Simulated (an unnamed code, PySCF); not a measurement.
C2H4BFO2, SMILES B1([C@@H](CO1)O)F.

Geometry: PBE0-D3(BJ)/def2-SVP. The structure was generated by enumeration; whether it is a known compound was not checked. One conformer was computed; it need not be the lowest.

Vertical ionisation energy (IE) and electron affinity (EA) in eV. Rows of orbital energies are one-electron estimates. Where ΔSCF, EOM or ADC give a negative EA the extra electron is unbound and the value depends on the basis.

```tsv
level	IE	EA
−ε(HOMO), −ε(LUMO), M06-2X/def2-TZVP (PySCF)	9.46	-0.43
−ε(HOMO), −ε(LUMO), PBE/def2-TZVP (PySCF)	6.38	1.24
ΔSCF, PBE0/def2-TZVPD (unnamed code), final states of multiplicity 2 and 2	10.36	-0.64
ΔSCF, PBE/def2-TZVPD (unnamed code), final states of multiplicity 2 and 2	10.01	-0.51
```

### Question
What vertical singlet–triplet gap does ΔSCF give with PBE0/def2-TZVPD (unnamed code) and with PBE/def2-TZVPD (unnamed code)? (An estimate is asked for; the answer gives what the named calculation found.)

### Answer
5.58 and 5.13 eV (triplet above singlet where positive).
